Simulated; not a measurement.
Reactions of C₂H₉NSi (`CCN[SiH3]`).

Isolated molecules relaxed with PBE0-D4/def2-TZVP; ΔE leaves out vibrations. CCSD(T)/CBS adds triple-zeta CCSD(T) − MP2 to the extrapolated MP2 energy (def2 sets, frozen cores). This one scheme is used for every species. Functionals use def2-TZVPP. def2 core potentials past Kr. For Ga, Ge, Hf outer-core shells are correlated without core-valence functions, which leaves a few kJ/mol of doubt a bond. Scalar relativity is left out up to krypton. One conformer a species, not always the lowest.

```json
{"reaction": "`CCN[SiH3]` + `C[SiH](F)C#N` → `C[Si](C)(F)C#N` + `CN[SiH3]`", "PBE-D4 (eV)": "-0.52", "MP2/CBS(def2) (eV)": "-0.51", "CCSD/CBS(def2) (eV)": "-0.50"}
{"reaction": "`CCN[SiH3]` + `OBF` → `COBF` + `CN[SiH3]`", "PBE-D4 (eV)": "0.62", "MP2/CBS(def2) (eV)": "0.72", "CCSD/CBS(def2) (eV)": "0.65"}
{"reaction": "`CCN[SiH3]` + `CBS` → `CCCBS` + `N[SiH3]`", "PBE-D4 (eV)": "-0.21", "MP2/CBS(def2) (eV)": "-0.28", "CCSD/CBS(def2) (eV)": "-0.24"}
{"reaction": "`CCN[SiH3]` + `O[Si]S` → `[SiH3]O[Si]S` + `CCN`", "PBE-D4 (eV)": "-0.49", "MP2/CBS(def2) (eV)": "-0.56", "CCSD/CBS(def2) (eV)": "-0.58"}
{"reaction": "`CCN[SiH3]` + `[SiH3][CH2][GaH2]` → `[SiH3][SiH2][CH2][GaH2]` + `CCN`", "PBE-D4 (eV)": "0.24", "MP2/CBS(def2) (eV)": "0.53", "CCSD/CBS(def2) (eV)": "0.47"}
{"reaction": "`CCN[SiH3]` + `N[Si](N)(O)O` → `N[Si](N)(O)O[SiH3]` + `CCN`", "PBE-D4 (eV)": "-0.56", "MP2/CBS(def2) (eV)": "-0.61", "CCSD/CBS(def2) (eV)": "-0.64"}
{"reaction": "`CCN[SiH3]` + `C[O][Hf]([NH2])([OH])[OH]` → `C[O][Hf]([NH2])([OH])[O][SiH3]` + `CCN`", "PBE-D4 (eV)": "-0.67", "MP2/CBS(def2) (eV)": "-0.74", "CCSD/CBS(def2) (eV)": "-0.77"}
{"reaction": "`CCN[SiH3]` + `C[CH2][GeH]` → `C[CH2][Ge][CH2]C` + `N[SiH3]`", "PBE-D4 (eV)": "-0.54", "MP2/CBS(def2) (eV)": "-0.69", "CCSD/CBS(def2) (eV)": "-0.57"}
{"reaction": "`CCN[SiH3]` + `CC(O)O` → `OC(O)C[SiH3]` + `CCN`", "PBE-D4 (eV)": "0.47", "MP2/CBS(def2) (eV)": "0.58", "CCSD/CBS(def2) (eV)": "0.57"}
{"reaction": "`CCN[SiH3]` + `OB(S)Cl` → `[SiH3]OB(S)Cl` + `CCN`", "PBE-D4 (eV)": "-0.32", "MP2/CBS(def2) (eV)": "-0.39", "CCSD/CBS(def2) (eV)": "-0.41"}
```

Question: Give the CCSD(T)/CBS values in the same order. (An estimate is asked.)

Answer: the program gave: -0.50, 0.66, -0.25, -0.57, 0.44, -0.63, -0.76, -0.61, 0.54, -0.40 eV.

Largest T1 diagnostic: 0.015, for `O[Si]S`.

Wall times of runs on species here (5 to 16 atoms): PBE-D4/def2-TZVPP single point (24 runs), 0.65 to 11 s each on 2 to 4 threads, plus one NVIDIA H100 GPU for 4 of the runs; PBE0-D4/def2-TZVPP single point (24 runs), 0.6 to 20 s each on 2 to 4 threads, plus one NVIDIA H100 GPU for 4 of the runs; CCSD(T)/def2-TZVPP single point (24 runs), 1.8 s to 5.4 min each on 2 to 4 threads, plus one NVIDIA H100 GPU for 5 of the runs; PBE0-D4/def2-TZVP vibrational analysis (21 runs), 15 s to 5 min each on 2 to 4 threads, plus one NVIDIA H100 GPU for 3 of the runs. They ran on various AMD EPYC and Arm Neoverse processors (where recorded). Some hosts and some GPUs were shared, and the program was a development build.
